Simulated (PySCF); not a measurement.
## Orbital energies and ionisation energy

Species: C₉H₁₆.
Numbering: `[CH2:1]1[CH2:2][C@H:3]2[CH2:4][CH2:5][CH2:6][C@@H:7]([CH2:8]1)[CH2:9]2` (hydrogens: H10, H11 on C1; H12, H13 on C2; H14 on C3; H15, H16 on C4; H17, H18 on C5; H19, H20 on C6; H21 on C7; H22, H23 on C8; H24, H25 on C9)

Geometry (PBE0-D3(BJ)/def2-SVP, Å), atoms numbered from 1 in this order:
```xyz
25
C9H16 angstrom
C      1.553    0.199   -0.896
C      1.219    1.301    0.105
C     -0.162    1.106    0.743
C     -1.309    1.235   -0.294
C     -2.090   -0.064   -0.485
C     -1.175   -1.268   -0.701
C     -0.030   -1.353    0.343
C      1.353   -1.192   -0.300
C     -0.200   -0.270    1.412
H      2.588    0.313   -1.258
H      0.915    0.311   -1.790
H      1.276    2.289   -0.382
H      1.979    1.307    0.907
H     -0.290    1.881    1.515
H     -0.895    1.554   -1.266
H     -2.003    2.035    0.007
H     -2.720   -0.242    0.402
H     -2.790    0.036   -1.330
H     -0.746   -1.217   -1.717
H     -1.776   -2.190   -0.681
H     -0.064   -2.341    0.829
H      2.123   -1.371    0.472
H      1.504   -1.964   -1.074
H      0.611   -0.347    2.155
H     -1.141   -0.411    1.967
```

Level: CAM-B3LYP/def2-SVPD (PySCF). Frontier orbitals with their largest atomic shares (Löwdin; up to four atoms above 4 %):

```
orbital  ε (eV)                           main atoms
 HOMO−3  -10.61      C5 14 %, C1 8 %, C8 8 %, C2 8 %
 HOMO−2   -9.53   C7 10 %, C3 10 %, C6 10 %, C4 10 %
 HOMO−1   -9.29    C3 10 %, C7 10 %, C9 10 %, C2 9 %
   HOMO   -9.25                                    ?
   LUMO    1.29     C9 7 %, H24 5 %, H25 5 %, C5 5 %
 LUMO+1    1.86   H11 13 %, H15 9 %, H19 9 %, C1 7 %
 LUMO+2    1.89  C5 11 %, H17 10 %, H18 8 %, H10 8 %
```

Task: What vertical ionisation energy does ΔSCF give, and how far is −ε(HOMO) from it?

Result: ΔSCF: 9.91 eV (956 kJ/mol; threshold wavelength 125 nm); ⟨S²⟩ of the doublet left behind is 0.754, against 0.75 for a pure doublet. −ε(HOMO) is 9.25 eV, 0.66 eV below it. In exact Kohn–Sham theory the two would be equal; CAM-B3LYP (range-separated hybrid) falls short of its own ΔSCF value by 7 %.

Task: On which atoms does the HOMO lie?

Result: C9 (ring CH2 carbon) 13 %, C3 (sp3 carbon at a ring junction) 12 %, C7 (sp3 carbon at a ring junction) 12 %, H21 (methine hydrogen) 6 %, so no atom holds as much as 40 %. The HOMO−1 lies 0.04 eV lower.

Task: What total energies stand behind the ΔSCF value?

Result: E(N) = -352.15691 Eh and E(N − 1) = -351.79264 Eh at the same geometry, 0.36427 Eh apart.

Task: Shift the occupied levels rigidly so that −ε(HOMO) equals the ΔSCF value. What binding energies result?

Result: The shift is +0.66 eV: HOMO 9.91, HOMO−1 9.95, HOMO−2 10.19, HOMO−3 11.27 eV. A rigid shift is only a rough guide to the deeper ionisations.

Isolated species at its PBE0-D3(BJ)/def2-SVP geometry, gas phase.

Timing: the TDDFT CAM-B3LYP/def2-SVPD run behind this (25 atoms in its input) took 8.5 min of wall time on one thread (processor not recorded).
